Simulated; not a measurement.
Reactions of C2H7FN2Si, SMILES `C=NC(F)[SiH2]N`.

Gas-phase electronic energies from the program, PBE0-D4/def2-TZVP geometries. CCSD(T)/CBS is the MP2 limit (def2-TZVPP, def2-QZVPP) plus CCSD(T) − MP2 in def2-TZVPP, frozen cores. This one scheme is used for every species. Functionals use def2-TZVPP. def2 core potentials past Kr. For Ge, Te outer-core shells are correlated without core-valence functions, which leaves a few kJ/mol of doubt a bond. Scalar relativity is left out up to krypton. One conformer a species, not always the lowest.

```csv
reaction,CCSD(T)/CBS(def2) (eV)
`C=NC(F)[SiH2]N` + `[NH2][GeH2][NH2]` → `N[SiH2][NH][GeH2][NH2]` + `C=NCF`,-0.92
`C=NC(F)[SiH2]N` + `N[SiH](N)O` → `N[SiH2]N[SiH](N)O` + `C=NCF`,-0.96
`C=NC(F)[SiH2]N` + H₂Te → `N[SiH2][TeH]` + `C=NCF`,-0.82
`C=NC(F)[SiH2]N` + H₂ → `C=NCF` + `N[SiH3]`,?
`C=NC(F)[SiH2]N` + H₂O → `N[SiH2]C(O)F` + `C=N`,0.35
```

Question: Fill in the missing values. (An estimate is asked.)

Answer: Computed: `C=NC(F)[SiH2]N` + H₂ → `C=NCF` + `N[SiH3]`: -0.28 eV.

Largest T1 diagnostic: 0.013, for `C=NC(F)[SiH2]N`.

Wall-clock times of runs on species here: PBE0-D4/def2-TZVP relaxation (13 runs), 0.15 to 77 s each. They ran on 2 to 4 threads of AMD EPYC 7R13 or Arm Neoverse V2 (where recorded), plus one NVIDIA H100 GPU for 3 of the runs. Some shared hosts and GPUs; development build.
